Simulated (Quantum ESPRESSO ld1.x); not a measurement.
Species: the uranium ion U70+. Configuration: [Ar] 3d4 (the NIST ground configuration). Calculated with ld1.x of Quantum ESPRESSO 7.5: scalar-relativistic Kohn-Sham, LDA (Slater exchange, Perdew-Zunger correlation), spin-polarised, spherical densities, point nucleus; open shells are filled with parallel spins first.

Normalised radial functions P(r) = r R(r), r in bohr:

| r | 3s down | 3p up |
|---|---|---|
| 0.0005455 | 0.4001 | 0.0085 |
| 0.0006053 | 0.4292 | 0.0100 |
| 0.000677 | 0.4625 | 0.0120 |
| 0.0007512 | 0.4953 | 0.0141 |
| 0.0008403 | 0.5326 | 0.0169 |
| 0.0009324 | 0.5692 | 0.0200 |
| 0.001043 | 0.6105 | 0.0239 |
| 0.001157 | 0.6506 | 0.0282 |
| 0.001284 | 0.6923 | 0.0333 |
| 0.001436 | 0.7387 | 0.0398 |
| 0.001594 | 0.7830 | 0.0470 |
| 0.001782 | 0.8316 | 0.0561 |
| 0.001978 | 0.8772 | 0.0661 |
| 0.002212 | 0.9261 | 0.0790 |
| 0.002455 | 0.9707 | 0.0930 |
| 0.002724 | 1.0136 | 0.1095 |
| 0.003046 | 1.0570 | 0.1304 |
| 0.00338 | 1.0934 | 0.1532 |
| 0.003781 | 1.1269 | 0.1821 |
| 0.004195 | 1.1510 | 0.2134 |
| 0.004693 | 1.1674 | 0.2527 |
| 0.005207 | 1.1717 | 0.2951 |
| 0.005777 | 1.1631 | 0.3439 |
| 0.006462 | 1.1369 | 0.4044 |
| 0.00717 | 1.0941 | 0.4686 |
| 0.00802 | 1.0253 | 0.5473 |
| 0.008899 | 0.9376 | 0.6295 |
| 0.009954 | 0.8151 | 0.7283 |
| 0.01104 | 0.6735 | 0.8295 |
| 0.01226 | 0.5039 | 0.9393 |
| 0.01371 | 0.2902 | 1.0658 |
| 0.01521 | 0.0644 | 1.1888 |
| 0.01701 | -0.2044 | 1.3239 |
| 0.01888 | -0.4717 | 1.4474 |
| 0.02111 | -0.7692 | 1.5717 |
| 0.02343 | -1.0426 | 1.6715 |
| 0.026 | -1.2990 | 1.7477 |
| 0.02908 | -1.5370 | 1.7918 |
| 0.03226 | -1.7026 | 1.7860 |
| 0.03609 | -1.7982 | 1.7159 |
| 0.04004 | -1.7898 | 1.5801 |
| 0.04479 | -1.6571 | 1.3475 |
| 0.0497 | -1.4081 | 1.0456 |
| 0.05515 | -1.0357 | 0.6613 |
| 0.06168 | -0.5073 | 0.1636 |
| 0.06844 | 0.0784 | -0.3594 |
| 0.07655 | 0.7700 | -0.9586 |
| 0.08494 | 1.4187 | -1.5126 |
| 0.09501 | 2.0609 | -2.0600 |
| 0.1054 | 2.5469 | -2.4784 |
| 0.117 | 2.8786 | -2.7718 |
| 0.1308 | 3.0287 | -2.9171 |
| 0.1452 | 2.9678 | -2.8820 |
| 0.1624 | 2.7079 | -2.6715 |
| 0.1802 | 2.3304 | -2.3465 |
| 0.2015 | 1.8437 | -1.9085 |
| 0.2236 | 1.3812 | -1.4745 |
| 0.2481 | 0.9612 | -1.0636 |
| 0.2775 | 0.5950 | -0.6882 |
| 0.308 | 0.3482 | -0.4219 |
| 0.3445 | 0.1757 | -0.2252 |
| 0.3822 | 0.0834 | -0.1134 |
| 0.4275 | 0.0329 | -0.0479 |
| 0.4744 | 0.0121 | -0.0190 |

3s down: eigenvalue -10257.7 eV, 2 radial nodes at r = 0.0156, 0.0675 bohr, <r> = 0.142 bohr, 90 % of the charge inside 0.207 bohr. 3p up: eigenvalue -9246.0 eV, 1 radial node at r = 0.0638 bohr, <r> = 0.144 bohr, 90 % of the charge inside 0.214 bohr.

The run behind this needed 0.64 s on one thread (processor not recorded).
